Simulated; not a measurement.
Gas-phase electronic energies from the program, PBE0-D4/def2-TZVP geometries. CCSD(T)/CBS adds triple-zeta CCSD(T) − MP2 to the extrapolated MP2 energy (def2 sets, frozen cores). This one scheme is used for every species. DFT in def2-TZVPP. B3LYP here is the variant with VWN-RPA as its local correlation; programs differ in this. def2 core potentials past Kr. For Sn outer-core shells are correlated without core-valence functions, which leaves a few kJ/mol of doubt a bond. Each species was taken in one conformer, which may not be the lowest.

Consider the β-hydride elimination: `C[O][SnH]([NH2])[O]C` → `C[O][SnH2][NH2]` + `C=O`.

`C[O][SnH]([NH2])[O]C`:

```xyz
15

C     2.136    1.281   -0.923
O     0.784    1.628   -0.732
Sn   -0.577    0.241   -0.541
N    -2.195    1.011    0.355
O     0.284   -0.977    0.726
C    -0.408   -2.101    1.212
H     2.309    0.805   -1.899
H     2.508    0.608   -0.143
H     2.729    2.200   -0.894
H    -0.961   -0.549   -2.004
H    -1.973    1.712    1.050
H    -2.879    1.401   -0.280
H     0.228   -2.602    1.947
H    -0.636   -2.828    0.419
H    -1.350   -1.831    1.707
```

`C[O][SnH2][NH2]`:

Cartesian coordinates in Å:
```
C 1.354 -0.919 -0.879
O 0.740 -1.113 0.370
Sn -0.965 -0.219 0.751
N -0.639 1.733 0.363
H 1.489 0.144 -1.119
H 2.342 -1.388 -0.853
H 0.786 -1.383 -1.698
H -1.216 -0.595 2.392
H -2.147 -0.762 -0.356
H -0.352 2.298 1.149
H -1.391 2.205 -0.119
```

`C=O`:

Cartesian coordinates in Å:
```
C 0.000 -0.003 0.004
O -0.084 0.758 -0.914
H -0.883 -0.538 0.407
H 0.967 -0.216 0.504
```

```tsv
level	ΔE (kJ/mol)	difference from CCSD(T)/CBS
PBE-D4	129.5	-9.7
r2SCAN-D4	138.3	-0.9
PBE0-D4	138.1	-1.1
ωB97M-V	130.6	-8.6
B2PLYP	123.0	-16.2
PBE	121.4	-17.8
r2SCAN	135.8	-3.4
PBE0	130.9	-8.3
B3LYP	113.1	-26.1
HF/def2-TZVPP	106.1	-33.1
MP2/def2-TZVPP	137.8	-1.4
SCS-MP2/def2-TZVPP	126.8	-12.4
CCSD(T)/def2-TZVPP	127.9	-11.3
MP2/def2-QZVPP	144.6	5.4
HF/CBS(def2)	107.4	-31.8
MP2/CBS(def2)	149.0	9.8
CCSD(T)/CBS	139.2	0
```

Largest T1 diagnostic among the species: 0.015.

The D4 term adds +12.6 kJ/mol with B3LYP and +7.2 kJ/mol with PBE0; it sums over pairs of atoms, weighted by their polarisabilities, and B3LYP, whose exchange is more repulsive, gets the larger term. From PBE to PBE0 (25 % exact exchange), in def2-TZVPP and without D4, ΔE moves by +9.5 kJ/mol.

CCSD(T)/CBS has its own doubt, a few kJ/mol and more with outer-core shells, so smaller differences from it don't rank the levels.

Wall-clock times of runs on species here (4 to 15 atoms): PBE-D4/def2-TZVPP single point (3 runs), 0.4 to 8.5 s each on 2 to 4 threads, plus one NVIDIA H100 GPU for one of the runs; B97M-V/def2-TZVPP single point (2 runs), 1.1 to 8.5 s each on 2 to 4 threads; MP2/def2-QZVPP single point (2 runs), 10 to 18 s each on 2 to 4 threads, plus one NVIDIA H100 GPU for one of the runs; PBE0-D4/def2-TZVP vibrational analysis (2 runs), 4 s to 2.2 min each on 2 to 4 threads. They ran on AMD EPYC 7R13 or Arm Neoverse V2 (where recorded). Some hosts and some GPUs were shared with other jobs. The program was a development build.
